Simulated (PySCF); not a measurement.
## Electron correlation in Sc (scandium, neutral)

[Ar] 3d2 4s1, high-spin 4F determinant (an excited configuration). Computed with PySCF 2.14 in def2-TZVPPD (6s6p4d2f1g, 67 functions), with no relativity, point nucleus. Frozen: [Ar]; 3 electrons correlated.

```tsv
level	correlation energy (mhartree)
CCSD	-18.38
(T)	-0.29
CCSD(T)	-18.67
```

Diagnostics: T1 = 0.020, D1 = 0.0316, largest double amplitude 0.048.

Question: Is a single reference adequate?

Answer: Yes: T1 lies below 0.03 and no double amplitude reaches 0.07.
